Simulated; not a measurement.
Born–Oppenheimer molecular dynamics of F2GeH4 (7 atoms, charge 0, multiplicity 1). It starts at the highest image of a converged band. Of that band: Neighbouring images differ by up to 1.8 eV, so the band resolves the path poorly. A vibrational analysis at the climbing image gives one clearly imaginary mode, 1031i cm⁻¹: a first-order saddle point.

Level of theory: RKS B3LYP/def2-SVP.

```json
{"ensemble": "NVE (velocity Verlet)", "time step": "0.5 fs", "steps asked": "200", "starting velocities drawn for": "300 K", "seed": "9955"}
```

Frames 1 fs apart, positions in Å, forces in eV/Å.

Velocities at 45 fs (Å/ps):

```
Ge 5.18 2.21 -6.38
H 4.37 -15.94 9.55
H 20.22 -1.98 4.11
H -20.83 -2.76 28.48
F -1.96 2.58 11.41
F -15.83 -8.33 10.24
H -41.73 -30.07 9.52
```

```xyz
7
Properties=species:S:1:pos:R:3:forces:R:3 time_fs=45 energy_less_start_eV=-0.885 T=1670
Ge -0.077 0.046 -0.177 -0.41 0.50 0.33
H -0.006 0.323 1.391 -0.09 0.03 -0.86
H 1.331 -0.378 -0.433 0.89 -0.27 -0.52
H -0.565 1.284 -0.980 0.13 -0.11 0.26
F -1.061 -1.238 -0.887 0.25 0.22 0.47
F -1.855 -0.791 1.555 -0.73 -0.12 0.73
H -1.768 -0.326 2.362 -0.03 -0.24 -0.41
7
Properties=species:S:1:pos:R:3:forces:R:3 time_fs=46 energy_less_start_eV=-0.920 T=1723
Ge -0.072 0.048 -0.184 -0.06 0.25 0.67
H -0.002 0.307 1.397 -0.10 0.00 -0.97
H 1.355 -0.381 -0.432 0.53 -0.14 -0.51
H -0.585 1.281 -0.951 0.11 0.06 0.09
F -1.063 -1.235 -0.876 0.24 0.17 0.40
F -1.871 -0.800 1.565 -0.77 -0.51 0.00
H -1.810 -0.356 2.370 0.04 0.17 0.31
7
Properties=species:S:1:pos:R:3:forces:R:3 time_fs=47 energy_less_start_eV=-0.943 T=1760
Ge -0.067 0.051 -0.190 0.37 -0.03 0.87
H 0.001 0.292 1.393 -0.11 -0.02 -0.96
H 1.384 -0.386 -0.435 0.11 0.01 -0.48
H -0.604 1.278 -0.920 0.08 0.23 -0.07
F -1.065 -1.232 -0.864 0.23 0.11 0.34
F -1.887 -0.808 1.575 -0.74 -0.77 -0.57
H -1.851 -0.385 2.381 0.06 0.46 0.87
7
Properties=species:S:1:pos:R:3:forces:R:3 time_fs=48 energy_less_start_eV=-0.967 T=1796
Ge -0.062 0.053 -0.196 0.76 -0.29 0.94
H 0.003 0.276 1.380 -0.11 -0.02 -0.83
H 1.414 -0.390 -0.443 -0.29 0.15 -0.45
H -0.623 1.278 -0.890 0.06 0.38 -0.21
F -1.067 -1.230 -0.852 0.22 0.05 0.27
F -1.904 -0.818 1.586 -0.67 -0.70 -0.57
H -1.892 -0.410 2.401 0.03 0.43 0.86
7
Properties=species:S:1:pos:R:3:forces:R:3 time_fs=49 energy_less_start_eV=-0.989 T=1831
Ge -0.056 0.055 -0.202 1.05 -0.47 0.86
H 0.004 0.260 1.359 -0.10 -0.02 -0.59
H 1.442 -0.393 -0.455 -0.62 0.27 -0.42
H -0.640 1.281 -0.863 0.06 0.46 -0.32
F -1.068 -1.227 -0.840 0.20 -0.01 0.19
F -1.921 -0.827 1.595 -0.59 -0.37 0.01
H -1.933 -0.431 2.428 0.01 0.13 0.27
7
Properties=species:S:1:pos:R:3:forces:R:3 time_fs=50 energy_less_start_eV=-1.000 T=1847
Ge -0.051 0.057 -0.208 1.20 -0.54 0.62
H 0.003 0.243 1.332 -0.09 -0.01 -0.25
H 1.463 -0.394 -0.471 -0.85 0.36 -0.40
H -0.658 1.288 -0.838 0.09 0.45 -0.37
F -1.070 -1.224 -0.828 0.18 -0.06 0.12
F -1.939 -0.837 1.605 -0.56 0.01 0.74
H -1.973 -0.451 2.457 0.03 -0.21 -0.47
7
Properties=species:S:1:pos:R:3:forces:R:3 time_fs=51 energy_less_start_eV=-1.002 T=1850
Ge -0.045 0.059 -0.214 1.21 -0.50 0.26
H 0.002 0.227 1.303 -0.07 0.01 0.18
H 1.477 -0.391 -0.491 -0.97 0.41 -0.38
H -0.674 1.300 -0.817 0.15 0.37 -0.38
F -1.071 -1.221 -0.816 0.16 -0.11 0.05
F -1.956 -0.846 1.615 -0.55 0.24 1.22
H -2.014 -0.472 2.483 0.07 -0.41 -0.96
7
Properties=species:S:1:pos:R:3:forces:R:3 time_fs=52 energy_less_start_eV=-1.010 T=1864
Ge -0.040 0.061 -0.220 1.09 -0.36 -0.14
H 0.001 0.210 1.276 -0.05 0.03 0.62
H 1.481 -0.384 -0.515 -0.98 0.42 -0.37
H -0.689 1.316 -0.799 0.24 0.21 -0.34
F -1.072 -1.219 -0.803 0.13 -0.16 -0.02
F -1.974 -0.856 1.626 -0.52 0.26 1.24
H -2.053 -0.498 2.499 0.10 -0.41 -0.99
7
Properties=species:S:1:pos:R:3:forces:R:3 time_fs=53 energy_less_start_eV=-1.031 T=1896
Ge -0.034 0.064 -0.226 0.86 -0.15 -0.47
H -0.001 0.194 1.255 -0.03 0.04 0.97
H 1.476 -0.373 -0.542 -0.89 0.40 -0.37
H -0.702 1.333 -0.785 0.34 0.03 -0.29
F -1.073 -1.216 -0.791 0.10 -0.20 -0.08
F -1.992 -0.865 1.638 -0.45 0.09 0.79
H -2.092 -0.527 2.506 0.07 -0.21 -0.55
7
Properties=species:S:1:pos:R:3:forces:R:3 time_fs=54 energy_less_start_eV=-1.056 T=1935
Ge -0.028 0.065 -0.232 0.54 0.11 -0.61
H -0.004 0.179 1.243 0.00 0.04 1.14
H 1.462 -0.358 -0.573 -0.70 0.35 -0.38
H -0.711 1.350 -0.773 0.43 -0.15 -0.24
F -1.075 -1.214 -0.779 0.07 -0.24 -0.14
F -2.011 -0.874 1.650 -0.32 -0.18 0.02
H -2.130 -0.558 2.508 -0.02 0.08 0.21
7
Properties=species:S:1:pos:R:3:forces:R:3 time_fs=55 energy_less_start_eV=-1.083 T=1976
Ge -0.022 0.067 -0.237 0.15 0.36 -0.50
H -0.006 0.163 1.242 0.04 0.03 1.07
H 1.442 -0.340 -0.607 -0.41 0.27 -0.40
H -0.716 1.367 -0.764 0.50 -0.30 -0.18
F -1.076 -1.211 -0.767 0.04 -0.27 -0.20
F -2.030 -0.883 1.661 -0.18 -0.40 -0.66
H -2.168 -0.589 2.512 -0.14 0.30 0.88
7
Properties=species:S:1:pos:R:3:forces:R:3 time_fs=56 energy_less_start_eV=-1.117 T=2028
Ge -0.015 0.069 -0.243 -0.29 0.60 -0.15
H -0.008 0.148 1.250 0.08 0.02 0.78
H 1.418 -0.319 -0.645 -0.05 0.16 -0.45
H -0.717 1.380 -0.757 0.53 -0.40 -0.14
F -1.077 -1.209 -0.755 0.01 -0.30 -0.25
F -2.048 -0.893 1.673 -0.11 -0.40 -0.78
H -2.207 -0.616 2.524 -0.18 0.32 0.99
```

Of the whole run (100 fs, mean temperature of the second half 2024 K): The conserved energy stayed within 0.12 meV per atom of its start (net change 0.085 meV per atom), so the integration is sound. The kinetic energy rose, since the run started high on the potential surface and went downhill. It ends in pieces (FGeH3 + FH), so much of that is their flight and rotation, not heat. A run of 0.1 ps of so small a system gives no equilibrium averages. The orbitals stay closed-shell, which can raise the energy where a bond breaks towards radicals; this wasn't checked here.

Run time: 6.6 min on 1 thread of Arm Neoverse V2, with other jobs on the host, peak memory 0.18 GiB.
